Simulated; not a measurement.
Frontier orbitals of C$_{4}$H$_{13}$ClHfN$_{2}$O, SMILES `C[NH][Hf]([Cl])([O]C)[N](C)C`.

Charge 0, multiplicity 1. Correlated methods include outer-core shells of Hf, which these sets cover unevenly. Hf: def2 effective core potential. The structure was optimised at the PBE0-D4/def2-TZVP level. It is one conformer, not always the lowest. Basis def2-TZVPP.

```json
{"functional": "LDA (SPW92)", "HOMO (eV)": "-5.40", "LUMO (eV)": "-1.04", "gap (eV)": "4.36"}
{"functional": "PBE", "HOMO (eV)": "-5.27", "LUMO (eV)": "-0.78", "gap (eV)": "4.49"}
{"functional": "PBE0", "HOMO (eV)": "-6.52", "LUMO (eV)": "0.05", "gap (eV)": "6.57"}
{"functional": "ωB97M-V", "HOMO (eV)": "-8.79", "LUMO (eV)": "1.31", "gap (eV)": "10.10"}
```

From PBE to PBE0 the HOMO moves by −1.26 eV and the LUMO by +0.83 eV, and with ωB97M-V by −3.53 and +2.09 eV, so the gap grows from 4.48 to 10.10 eV with exact exchange. A positive LUMO is unbound and depends on the basis.

Wall times of runs on this molecule (22 atoms): PBE0-D4/def2-TZVPP single point, 18 s; PBE0-D4/def2-TZVP relaxation, 2.3 min. They ran on one NVIDIA H100 GPU, with 4 threads (processor not recorded). Some GPUs were shared with other jobs. The program was a development build.
